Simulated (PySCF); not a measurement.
Compound: C7H8FN.
SMILES with atom numbers: `[NH2:1][CH2:2][c:3]1[cH:4][cH:5][cH:6][c:7]([F:8])[cH:9]1` (hydrogens: H10, H11 on N1; H12, H13 on C2; H14 on C4; H15 on C5; H16 on C6; H17 on C9)

Structure optimised with GFN2-xTB, isolated species.

Problem. What internal coordinates does the optimisation give?

Solution. 
```json
{"bond": "N1–C2", "length (Å)": "1.458"}
{"bond": "C2–C3", "length (Å)": "1.510"}
{"bond": "C3–C4", "length (Å)": "1.391"}
{"bond": "C4–C5", "length (Å)": "1.384"}
{"bond": "C5–C6", "length (Å)": "1.384"}
{"bond": "C6–C7", "length (Å)": "1.383"}
{"bond": "C7–F8", "length (Å)": "1.351"}
{"bond": "C7–C9", "length (Å)": "1.382"}
{"bond": "C3–C9", "length (Å)": "1.389"}
{"bond": "N1–H10, N1–H11", "length (Å)": "1.015"}
{"bond": "C2–H12, C2–H13", "length (Å)": "1.093"}
{"bond": "C4–H14", "length (Å)": "1.081"}
{"bond": "C5–H15", "length (Å)": "1.080"}
{"bond": "C6–H16", "length (Å)": "1.078"}
{"bond": "C9–H17", "length (Å)": "1.080"}
```

Bonds in one row agree within 0.01 Å and their mean is given. A selection of angles:
```json
{"angle": "N1–C2–C3", "degrees": "113.0"}
{"angle": "C2–C3–C4", "degrees": "120.7"}
{"angle": "C2–C3–C9", "degrees": "120.2"}
{"angle": "C4–C3–C9", "degrees": "119.0"}
{"angle": "C3–C4–C5", "degrees": "120.9"}
{"angle": "C4–C5–C6", "degrees": "120.4"}
{"angle": "C5–C6–C7", "degrees": "118.3"}
{"angle": "C6–C7–F8", "degrees": "119.0"}
{"angle": "C6–C7–C9", "degrees": "122.2"}
{"angle": "F8–C7–C9", "degrees": "118.8"}
{"angle": "C3–C9–C7", "degrees": "119.2"}
{"angle": "H10–N1–C2", "degrees": "110.1"}
{"angle": "H11–N1–C2", "degrees": "110.1"}
```

Torsions: N1–C2–C3–C4 -88° (synclinal). The mirror-image conformer, all signs reversed, is as good.

Of the pairs four or more bonds apart, H12···H14 is among the closest relative to their van der Waals radii: 2.46 Å, 103 % of the sum of Bondi's values. The 7 C–C bonds span 1.382 Å (C7–C9, aromatic) to 1.510 Å (C2–C3, drawn single), a spread of 0.128 Å. N1 (primary amine nitrogen) is pyramidal (angles 110.1°, 110.1° and 107.5°, sum 327.6°, 0.38 Å off the plane of its three neighbours). The 6-membered ring C3–C4–C5–C6–C7–C9 has internal angles of 118.3° to 122.2°; it is planar, 0.00 Å rms from its mean plane, widest ring torsion 1°.

Point group: C1 (no symmetry element, even within 0.4 Å). No frequency check. One conformer, not necessarily the lowest (H–N1–C2–C3 -59° and 59°, N1–C2–C3–C4 -88°).

The numbers are calculated, not measured.

The TDDFT CAM-B3LYP/def2-SVPD run behind this (17 atoms in its input) took 63 s of wall time on one thread (processor not recorded).
